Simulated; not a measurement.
BrH$_{6}$NSi$_{2}$ (`[SiH3]N[SiH2]Br`). Charge 0, multiplicity 1.

```xyz
10

Si    0.980    0.042    1.239
N     0.134   -0.661   -0.102
Si   -0.803    0.155   -1.275
Br   -2.893    0.574   -0.603
H     1.050    1.500    0.977
H     0.287   -0.198    2.533
H     2.349   -0.528    1.340
H     0.016   -1.665   -0.077
H    -0.190    1.471   -1.548
H    -0.931   -0.687   -2.484
```

Q: What are the harmonic wavenumbers in cm⁻¹ at PBE0-D4/def2-TZVP (finite differences of forces, unscaled)? (Estimate.)

A: Computed: 38, 70, 178, 229, 378, 430, 556, 627, 710, 721, 833, 869, 925, 934, 953, 962, 997, 1207, 2219, 2225, 2246, 2253, 2271, 3598.

Q: Is this a minimum?

A: Yes, all 24 modes are real.

Q: Give the ideal-gas thermochemistry at 298.15 K and 1 bar (rigid rotor, harmonic oscillator; point group C1, symmetry number 1).

A: Zero-point energy 158.1 kJ/mol; H(298) − E = 179.3 kJ/mol; entropy 366.3 J/(mol·K), of which translation 171.8, rotation 118.7, vibration 75.7; G(298) − E = 70.1 kJ/mol. Modes under 100 cm⁻¹ are hindered rotations or soft bends, so the harmonic entropy is rough.

Q: Rotational constants (cm⁻¹)?

A: 0.2097, 0.0344, 0.03105.

Wall-clock times of runs on this molecule (10 atoms): PBE0-D4/def2-TZVP relaxation, 29 s; PBE0-D4/def2-TZVP vibrational analysis, 2 min. They ran on 4 threads of Intel Xeon Platinum 8488C. The hosts were shared, so the times are rough. The program was a development build.
